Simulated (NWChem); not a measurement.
```
        SMILES          formula  geometry optimised at
-  -----------  ---------------  ---------------------
A  [SiH3][Si]F  Si2H3F, singlet    PBE-D3(BJ)/def2-SVP
B   O[SiH](O)O           SiH4O3          PBE0/def2-SVP
C  [F][AlH][F]            AlHF2          PBE0/def2-SVP
D     C1COCCO1           C4H8O2    PBE-D3(BJ)/def2-SVP
```

Task: Rank by dipole moment, lowest first, as NWChem gives it at PBE/def2-SVP. Flexible species stand in one conformer each, which need not be the lowest.

Result: D (0.00 D), A (0.81 D), C (1.24 D), B (1.70 D)
